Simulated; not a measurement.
The gradient vanishes at this geometry of SbF3.

```xyz
4

Sb     0.0011     0.0029     0.7470
F     -1.3206    -0.9720    -0.2434
F     -0.1814     1.6278    -0.2552
F      1.5008    -0.6588    -0.2485
```
Charge 0, spin multiplicity 1.

**Question.** A frequency calculation with PBE/def2-TZVP with def2 ECPs, unrestricted follows. What does it show?

**Answer.** Minimum. Vibrational wavenumbers (cm⁻¹): 183, 184, 224, 601, 601, 621. No other multiplicity that converged ends lower. At this point <S²> = 0.00. Spin–orbit coupling is left out, which matters for heavy atoms.
